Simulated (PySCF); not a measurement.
## Identify the compound

The spectra below were simulated for a compound C$_{4}$H$_{13}$NSi$_{3}$.

1H NMR (300 MHz, computed): δ 11.16 (br s, 1H), 8.54 (s, 1H), 6.19 (t, 1H), 4.63 (m, 2H), 3.85 (t, 3H), 3.52 (t, 3H), 1.99 (q, 2H).

13C{1H} NMR (computed): δ 170.7 (CH), 158.3 (C), 134.1 (CH), 19.2 (CH2).

- GFN2-xTB structure
- σ from GIAO-PBE0/pcSseg-1
- code: PySCF 2.14.0 with density-fitted response routines
- a single conformation, no solvent, non-relativistic Hamiltonian, one averaged value for each set of equivalent atoms

Chemical shifts δ = σref − σ; TMS for 1H and 13C, all at this level.

Problem. Which of these isomers gave the spectra?
A. [H]/N=C\C(=C/[SiH2][SiH3])C[SiH3]
B. C=C[C@@H]1C[Si@H]1N([SiH3])[SiH3]
C. NCC1=C[SiH2]C1([SiH3])[SiH3]

Solution. A. 

1. Rings plus π bonds: 2 (no ring in the answer).
2. 4 carbon signals for 4 carbons: no two carbons are equivalent.
3. Carbon types of the structure: 1 × C, 2 × CH, 1 × CH2, leaving 9 H on heteroatoms.
4. δC 170.7: C=N carbon.
5. δC 158.3: fully substituted alkene carbon; as expected for a trigonal carbon in a double bond.
6. δC 134.1: alkene CH; an sp2 carbon of a C=C bond.
7. δH 11.16: hydrogen on an imine nitrogen; exchangeable, gas-phase position.
8. δH 8.54: hydrogen on a C=N carbon.

The others: C=C[C@@H]1C[Si@H]1N([SiH3])[SiH3] would give 8 signals for carbon-bound and other non-exchanging H, not 6; NCC1=C[SiH2]C1([SiH3])[SiH3] would give 4 signals for carbon-bound and other non-exchanging H, not 6.

OH and NH positions are those of a molecule without intermolecular hydrogen bonds; in solution they move with solvent, concentration and temperature, and exchange usually removes their couplings. Shifts are as computed. Against solution values, carbons near 30 ppm lie about +3 ppm off and those near 130 ppm about +5 ppm. Of 1309 compounds with measured shifts, 239 miss one by over three times the rms of a fit or turn the order of signals round; such compounds aren't used in these exercises. No couplings were computed; multiplicities are counted from neighbouring protons, with m where these are inequivalent, close in shift, in a saturated or five-membered ring or joined by F or P, and br s for small geminal =CH2 splittings.

Cost: 3 timed runs behind this (PBE0/pcSseg-1 NMR shielding; inputs of 21 atoms) took 51 to 86 s of wall time each, on one thread of Arm Neoverse N1 or Arm Neoverse V1 (where recorded). Some hosts were shared with other jobs, which can slow a run.
